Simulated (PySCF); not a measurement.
C4H16Ga2N2, singlet, geometry from GFN2-xTB (such geometries of metal compounds can be far from the true shape); PySCF with DF-BLYP/def2-SV(P).

Input for PySCF:
```python
from pyscf import gto, scf, dft

mol = gto.M(
    atom='''
Ga    1.48602766   -0.02870464    0.00277676
Ga   -1.48602811    0.02870452   -0.00252355
N     0.02735221    1.41668289    0.00722239
H     0.04076898    2.03652069   -0.80235586
H     0.03768029    2.02679436    0.82422060
C     2.29678491   -0.04527347    1.85729481
H     2.90717867   -0.93629458    2.02914745
H     1.50838124   -0.03041697    2.61620418
H     2.94112821    0.82134301    2.03000868
C     2.28608292   -0.04324711   -1.85631290
H     2.89525504   -0.93410565   -2.03310112
H     2.92920581    0.82359563   -2.03223986
H     1.49282297   -0.02755555   -2.61019969
N    -0.02737561   -1.41668884    0.00583406
H    -0.03788947   -2.03578903   -0.80435127
H    -0.04063103   -2.02754412    0.82223400
C    -2.30342741    0.04358567    1.84909087
H    -2.94838423   -0.82318670    2.01870474
H    -2.91443469    0.93445089    2.01956597
H    -1.51774898    0.02803671    2.61080744
C    -2.27941464    0.04494146   -1.86445493
H    -2.92190140   -0.82173964   -2.04347534
H    -1.48345757    0.02993521   -2.61550753
H    -2.88795063    0.93596164   -2.04261408
''',
    basis='def2-sv(p)',
    verbose=4,
)

mf = dft.RKS(mol)
mf.xc = 'blyp'
mf.DIIS = scf.EDIIS
mf = mf.density_fit(auxbasis='def2-universal-jkfit')
mf.kernel()
```

The log (banner, timings and long lists left out):

```
PySCF version 2.14.0

[INPUT] verbose = 4
[INPUT] num. atoms = 24
[INPUT] num. electrons = 116
[INPUT] charge = 0
[INPUT] spin (= nelec alpha-beta = 2S) = 0
[INPUT] symmetry False subgroup None
[INPUT] Mole.unit = angstrom
[INPUT] Symbol           X                Y                Z      unit          X                Y                Z       unit  Magmom
[...]
nuclear repulsion = 1070.62791457942
number of shells = 92
number of NR pGTOs = 356
number of NR cGTOs = 180
basis = def2-sv(p)
ecp = {}

******** <class 'pyscf.df.df_jk.DFRKS'> ********
method = DFRKS
initial guess = minao
damping factor = 0
level_shift factor = 0
DIIS = <class 'pyscf.scf.diis.EDIIS'>
diis_start_cycle = 1
diis_space = 8
diis_damp = 0
SCF conv_tol = 1e-09
SCF conv_tol_grad = None
SCF max_cycles = 50
direct_scf = False
XC library pyscf.dft.libxc version 7.1.2
    S. Lehtola, C. Steigemann, M. J. T. Oliveira, and M. A. L. Marques,  SoftwareX 7, 1–5 (2018)
XC functionals = blyp
    A. D. Becke,  Phys. Rev. A 38, 3098 (1988)
    C. Lee, W. Yang, and R. G. Parr,  Phys. Rev. B 37, 785 (1988)
    B. Miehlich, A. Savin, H. Stoll, and H. Preuss,  Chem. Phys. Lett. 157, 200 (1989)
radial grids:
    Treutler-Ahlrichs [JCP 102, 346 (1995); DOI:10.1063/1.469408] (M4) radial grids

becke partition: Becke, JCP 88, 2547 (1988); DOI:10.1063/1.454033
pruning grids: <function nwchem_prune>
grids dens level: 3
symmetrized grids: False
atomic radii adjust function: <function treutler_atomic_radii_adjust>
small_rho_cutoff = 0
Set gradient conv threshold to 3.16228e-05
Initial guess from minao.
tot grids = 283016
init E= -4119.42230658638
[...]
cycle= 1 E= -4120.21279996133  delta_E= -0.79  |g|= 1.43  |ddm|= 4.86
[...]
cycle= 2 E= -4119.46501957606  delta_E= 0.748  |g|= 2.34  |ddm|=  3.9
[...]
cycle= 3 E= -4120.53653146567  delta_E= -1.07  |g|= 0.575  |ddm|= 3.16
[...]
cycle= 4 E= -4120.53653147871  delta_E= -1.3e-08  |g|= 0.575  |ddm|= 5.18e-08
[...]
cycle= 5 E= -4120.5365314676  delta_E= 1.11e-08  |g|= 0.575  |ddm|= 4.41e-08
[...]
cycle= 6 E= -4120.53653148222  delta_E= -1.46e-08  |g|= 0.575  |ddm|= 5.8e-08
[...]
cycle= 7 E= -4120.53653146945  delta_E= 1.28e-08  |g|= 0.575  |ddm|= 5.07e-08
[...]
cycle= 8 E= -4120.53653148704  delta_E= -1.76e-08  |g|= 0.575  |ddm|= 6.98e-08
[...]
cycle= 9 E= -4120.53653146527  delta_E= 2.18e-08  |g|= 0.575  |ddm|= 8.64e-08
[...]
cycle= 10 E= -4120.40359073837  delta_E= 0.133  |g|= 1.03  |ddm|= 0.504
[...]
cycle= 11 E= -4120.32077079501  delta_E= 0.0828  |g|= 1.17  |ddm|= 2.06
[...]
cycle= 12 E= -4120.50410411307  delta_E= -0.183  |g|= 0.651  |ddm|= 1.84
[...]
cycle= 13 E= -4120.56868100176  delta_E= -0.0646  |g|= 0.384  |ddm|=  0.3
[...]
cycle= 14 E= -4120.56868100012  delta_E= 1.64e-09  |g|= 0.384  |ddm|= 1.61e-08
[...]
cycle= 15 E= -4120.56868100148  delta_E= -1.36e-09  |g|= 0.384  |ddm|= 1.59e-08
[...]
cycle= 16 E= -4120.56868098645  delta_E= 1.5e-08  |g|= 0.384  |ddm|= 2.88e-07
[...]
cycle= 17 E= -4120.56868100232  delta_E= -1.59e-08  |g|= 0.384  |ddm|= 2.82e-07
[...]
cycle= 18 E= -4120.56868099539  delta_E= 6.93e-09  |g|= 0.384  |ddm|= 6.24e-08
[...]
cycle= 19 E= -4120.462391349  delta_E= 0.106  |g|= 0.86  |ddm|= 0.917
[...]
cycle= 20 E= -4120.43544309603  delta_E= 0.0269  |g|= 0.899  |ddm|= 1.48
[...]
cycle= 21 E= -4120.56227835014  delta_E= -0.127  |g|= 0.416  |ddm|= 1.44
[...]
cycle= 22 E= -4120.57004971661  delta_E= -0.00777  |g|= 0.374  |ddm|= 0.0512
[...]
cycle= 23 E= -4120.57004971612  delta_E= 4.89e-10  |g|= 0.374  |ddm|= 9.45e-09
[...]
cycle= 24 E= -4120.57004971839  delta_E= -2.27e-09  |g|= 0.374  |ddm|= 4.25e-08
[...]
cycle= 25 E= -4120.5700497165  delta_E= 1.89e-09  |g|= 0.374  |ddm|= 1.52e-07
[...]
cycle= 26 E= -4120.57004971629  delta_E= 2.08e-10  |g|= 0.374  |ddm|= 1.06e-07
[...]
cycle= 27 E= -4120.57004971609  delta_E= 1.98e-10  |g|= 0.374  |ddm|= 1.74e-08
[...]
cycle= 28 E= -4120.5488583818  delta_E= 0.0212  |g|= 0.545  |ddm|= 0.587
[...]
cycle= 29 E= -4120.48657397966  delta_E= 0.0623  |g|= 0.737  |ddm|= 1.23
[...]
cycle= 30 E= -4120.58911116314  delta_E= -0.103  |g|= 0.246  |ddm|= 1.17
[...]
cycle= 31 E= -4120.58911116092  delta_E= 2.22e-09  |g|= 0.246  |ddm|= 4.07e-08
[...]
cycle= 32 E= -4120.58911116096  delta_E= -4.18e-11  |g|= 0.246  |ddm|= 3.01e-08
[...]
cycle= 33 E= -4120.58911116452  delta_E= -3.56e-09  |g|= 0.246  |ddm|= 3.75e-08
[...]
cycle= 34 E= -4120.58911115989  delta_E= 4.63e-09  |g|= 0.246  |ddm|= 4.59e-08
[...]
cycle= 35 E= -4120.58911116567  delta_E= -5.78e-09  |g|= 0.246  |ddm|= 6.4e-08
[...]
cycle= 36 E= -4120.56357466952  delta_E= 0.0255  |g|= 0.408  |ddm|= 0.221
[...]
cycle= 37 E= -4120.57065786158  delta_E= -0.00708  |g|= 0.424  |ddm|= 0.531
[...]
cycle= 38 E= -4120.50272227473  delta_E= 0.0679  |g|= 0.677  |ddm|= 1.11
[...]
cycle= 39 E= -4120.59225142446  delta_E= -0.0895  |g|= 0.234  |ddm|= 1.06
[...]
cycle= 40 E= -4120.59225142378  delta_E= 6.83e-10  |g|= 0.234  |ddm|= 6.95e-09
[...]
cycle= 41 E= -4120.59225141939  delta_E= 4.39e-09  |g|= 0.234  |ddm|= 5.75e-08
[...]
cycle= 42 E= -4120.59225142202  delta_E= -2.62e-09  |g|= 0.234  |ddm|= 3.37e-08
[...]
cycle= 43 E= -4120.59225142135  delta_E= 6.68e-10  |g|= 0.234  |ddm|= 3.36e-08
[...]
cycle= 44 E= -4120.5922514243  delta_E= -2.95e-09  |g|= 0.234  |ddm|= 3.26e-08
[...]
cycle= 45 E= -4120.55415100882  delta_E= 0.0381  |g|= 0.455  |ddm|= 0.432
[...]
cycle= 46 E= -4120.57289100916  delta_E= -0.0187  |g|= 0.414  |ddm|= 0.606
[...]
cycle= 47 E= -4120.50691377538  delta_E= 0.066  |g|= 0.66  |ddm|= 1.07
[...]
cycle= 48 E= -4120.5911496927  delta_E= -0.0842  |g|= 0.254  |ddm|= 1.02
[...]
cycle= 49 E= -4120.59114973544  delta_E= -4.27e-08  |g|= 0.254  |ddm|= 4.17e-07
[...]
cycle= 50 E= -4120.59114973097  delta_E= 4.47e-09  |g|= 0.254  |ddm|= 8.4e-08
SCF not converged.
SCF energy = -4120.59114973097
```

The run did not converge; its last values are not results.
